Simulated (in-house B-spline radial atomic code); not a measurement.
Ionisation energies with and without relativity, with size and susceptibility from the Dirac run. Dirac energy differences include first-order Breit, QED and recoil terms. NIST's values go from ground level to ground level; the uncertainty of those that are theory runs from under 0.1 % in few-electron ions to several per cent in heavy many-electron ones. Computed with an all-electron radial atomic-structure program (B-spline basis): non-relativistic Hartree-Fock and Dirac-Hartree-Fock, averages of the configuration (point nuclei without relativity, finite nuclei with it).

```csv
ion,configuration,configuration after,ionisation non-relativistic (eV),ionisation Dirac Breit and QED (eV),tabulated value (eV),tabulated kind,radius at density 0.001 (bohr),diamagnetic susceptibility (10⁻⁶ cm³/mol)
V+,[Ar] 3d4,[Ar] 3d3,12.673,12.578,14.634,measured,3.57,-17.657
Ru+,[Kr] 4d7,[Kr] 4d6,16.487,16.173,16.76,semi-empirical,3.762,-29.274
Ba+,[Xe] 6s1,[Kr] 4d10 5s2 5p6,?,?,?,measured,?,?
Tb+,[Xe] 4f9 6s1,[Xe] 4f9,10.063,10.638,11.513,semi-empirical,4.509,-44.737
Tm+,[Xe] 4f13 6s1,[Xe] 4f13,10.430,11.143,12.065,semi-empirical,4.418,-41.566
Ta+,[Xe] 4f14 5d3 6s1,[Xe] 4f14 5d3,12.154,13.487,16.2,semi-empirical,4.414,-43.076
Au+,[Xe] 4f14 5d10,[Xe] 4f14 5d9,?,?,?,measured,?,?
Cf+,[Rn] 5f10 7s1,[Rn] 5f10,9.535,11.237,12,semi-empirical,4.481,-55.64
Es+,[Rn] 5f11 7s1,[Rn] 5f11,9.609,11.383,12.2,semi-empirical,4.45,-54.707
```

(1) Fill in the row of Ba+.

(2) Fill in the row of Au+.

Answers

(1) ionisation non-relativistic (eV): 9.061; ionisation Dirac Breit and QED (eV): 9.359; tabulated value (eV): 10.00383; radius at density 0.001 (bohr): 4.752; diamagnetic susceptibility (10⁻⁶ cm³/mol): -53.613.

(2) ionisation non-relativistic (eV): 20.108; ionisation Dirac Breit and QED (eV): 19.158; tabulated value (eV): 20.203; radius at density 0.001 (bohr): 3.718; diamagnetic susceptibility (10⁻⁶ cm³/mol): -37.609.

Run times: 36 timed runs behind this needed 0.05 to 3.4 s of wall time each (median 0.77 s), on one thread (processor not recorded).
